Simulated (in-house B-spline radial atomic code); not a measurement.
Ionisation energies along the 37-electron series, configuration 1s2 2s2 2p6 3s2 3p6 3d10 4s2 4p6 4d3/2(1), as differences of self-consistent energies. Dirac energy differences include first-order Breit, QED and recoil terms. NIST's values go from ground level to ground level; the uncertainty of those that are theory runs from under 0.1 % in few-electron ions to several per cent in heavy many-electron ones. Computed with an all-electron radial atomic-structure program (B-spline basis): Dirac-Hartree-Fock, jj configuration that fills j = l - 1/2 first, finite nuclei.

```csv
ion,configuration after,ionisation energy (eV),IE/(q+1)² (eV),-ε less Coulomb ΔSCF (eV),Breit and QED recoil part (eV),tabulated value (eV),tabulated kind,computed minus tabulated (eV)
At48+,[Ar] 3d10 4s2 4p6,2575.9,1.0729,0.87618,-1.8731,2576,tabulated theory,0
Rn49+,[Ar] 3d10 4s2 4p6,?,?,?,?,?,tabulated theory,?
Fr50+,[Ar] 3d10 4s2 4p6,2774.0,1.0665,0.88472,-2.0935,2774,tabulated theory,0
Ra51+,[Ar] 3d10 4s2 4p6,2875.9,1.0636,0.88891,-2.21,2876,tabulated theory,0
Ac52+,[Ar] 3d10 4s2 4p6,2979.5,1.0607,0.89307,-2.3306,2980,tabulated theory,0
Th53+,[Ar] 3d10 4s2 4p6,3085.1,1.058,0.89718,-2.4555,3086,tabulated theory,-1
Pa54+,[Ar] 3d10 4s2 4p6,?,?,?,?,?,tabulated theory,?
U55+,[Ar] 3d10 4s2 4p6,3301.9,1.0529,0.90531,-2.7186,3301,tabulated theory,1
Np56+,[Ar] 3d10 4s2 4p6,3413.1,1.0505,0.90931,-2.8569,3413,tabulated theory,0
```

Problem. Fill in the row of Rn49+.

Solution. ionisation energy (eV): 2674.1; IE/(q+1)² (eV): 1.0696; -ε less Coulomb ΔSCF (eV): 0.88047; Breit and QED recoil part (eV): -1.9813; tabulated value (eV): 2674; computed minus tabulated (eV): 0.

Problem. Fill in the row of Pa54+.

Solution. ionisation energy (eV): 3192.6; IE/(q+1)² (eV): 1.0554; -ε less Coulomb ΔSCF (eV): 0.90126; Breit and QED recoil part (eV): -2.5848; tabulated value (eV): 3193; computed minus tabulated (eV): 0.

Run times: 18 timed runs behind this needed 0.34 to 0.98 s of wall time each (median 0.52 s), on one thread (processor not recorded).
